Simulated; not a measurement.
The numbers below are computed, except where a source is named.
Trend from Ne to Rn: ionisation energy by Delta-SCF between NIST ground configurations, and size. Level of theory: Dirac Kohn-Sham, PBE, spin-unpolarised, spherical densities, finite nucleus; open shells are shared between the two j in proportion to 2j + 1; Fermi nuclear charge, rms radius of each element as measured or else 0.836 A^(1/3) + 0.57 fm (a radial shooting solver on a logarithmic mesh with Libxc functionals).

species  configuration  configuration of the ion  IE (eV)  NIST (eV)  kind  outermost  <r> outermost (bohr)
Ne                [Ne]              [He] 2s2 2p5   22.475     21.565  exp.      2p3/2                 0.983
Ar                [Ar]              [Ne] 3s2 3p5   16.058     15.760  exp.      3p3/2                  1.67
Kr                [Kr]         [Ar] 3d10 4s2 4p5   14.296     14.000  exp.      4p3/2                  1.96
Xe                [Xe]         [Kr] 4d10 5s2 5p5   12.570     12.130  exp.      5p3/2                  2.35
Rn                [Rn]                  [Hg] 6p5   12.009     10.749  exp.      6p3/2                  2.60

Reference values: NIST Atomic Spectra Database (exp. = measured, semi-emp. = semi-empirical, theory = theoretical value adopted there). Spin polarisation and multiplet splitting are left out, so open shells lie too high by an amount that depends on their filling. Sharing an open shell by 2j + 1 raises it above the true ground level by a part of the spin-orbit splitting, which enters the differences from NIST.

Beside tabulated values, note that spin-unpolarised runs miss the spin-polarisation part of the exchange energy of open shells.

Run times: 10 timed runs behind this took 0.06 to 0.23 s of wall time each (median 0.13 s), on one thread (processor not recorded).
